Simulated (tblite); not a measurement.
Species: C6H14O2P (charge -1).
SMILES with atom numbers: `[CH3:1][CH2:2][CH2:3][P@:4](=[O:5])([O-:6])[CH:7]([CH3:8])[CH3:9]` (hydrogens: H10, H11, H12 on C1; H13, H14 on C2; H15, H16 on C3; H17 on C7; H18, H19, H20 on C8; H21, H22, H23 on C9)

The geometry is computed with GFN2-xTB (gas phase).

**Question.** List the bond lengths, angles and torsions at this level.

**Answer.** 
```
                  bond  length (Å)
                 C1–C2       1.525
                 C2–C3       1.515
                 C3–P4       1.880
                 P4=O5       1.491
                 P4–O6       1.491
                 P4–C7       1.886
                 C7–C8       1.517
                 C7–C9       1.517
C1–H10, C1–H11, C1–H12       1.090
                C2–H13       1.092
                C2–H14       1.093
                C3–H15       1.092
                C3–H16       1.091
                C7–H17       1.096
C8–H18, C8–H19, C8–H20       1.091
C9–H21, C9–H22, C9–H23       1.091
```

Bonds in one row agree within 0.01 Å and their mean is given. A selection of angles:
```
     angle  degrees
 C2–C1–H10    110.5
 C2–C1–H11    110.4
H10–C1–H11    108.1
  C1–C2–C3    113.5
 C1–C2–H13    110.2
 C1–C2–H14    110.1
 C3–C2–H13    108.1
 C3–C2–H14    107.7
H13–C2–H14    107.0
  C2–C3–P4    105.3
 C2–C3–H15    111.0
 C2–C3–H16    110.4
 P4–C3–H15    110.8
 P4–C3–H16    110.2
H15–C3–H16    109.1
  C3–P4–O5    108.9
  C3–P4–O6    109.0
  C3–P4–C7    100.5
  O5–P4–O6    118.9
  O5–P4–C7    108.9
  O6–P4–C7    109.2
  P4–C7–C8    104.1
  P4–C7–C9    111.9
 P4–C7–H17    109.3
  C8–C7–C9    111.4
 C8–C7–H17    109.5
 C9–C7–H17    110.5
 C7–C8–H18    108.7
 C7–C8–H19    112.6
H18–C8–H19    109.3
H18–C8–H20    107.7
 C7–C9–H21    108.6
 C7–C9–H22    111.2
H21–C9–H22    108.5
H21–C9–H23    108.9
```

Torsions: C1–C2–C3–P4 176° (antiperiplanar); C2–C3–P4–O5 59° (synclinal); C3–P4–C7–C8 -179° (antiperiplanar).

Of the pairs four or more bonds apart, O5···H13 is among the closest relative to their van der Waals radii: 2.67 Å, 98 % of the sum of Bondi's values. P4 (phosphoryl phosphorus) is distorted tetrahedral (angles from 100.5° to 118.9°).

Point group: C1 (no symmetry element, even within 0.4 Å). Its GFN2-xTB frequencies are all real (lowest 51 cm⁻¹). 3 starts were optimised and ended at 0.00, 0.30 and 0.80 kcal/mol (GFN2-xTB); the lowest of these is shown.

One conformer stands for the species.
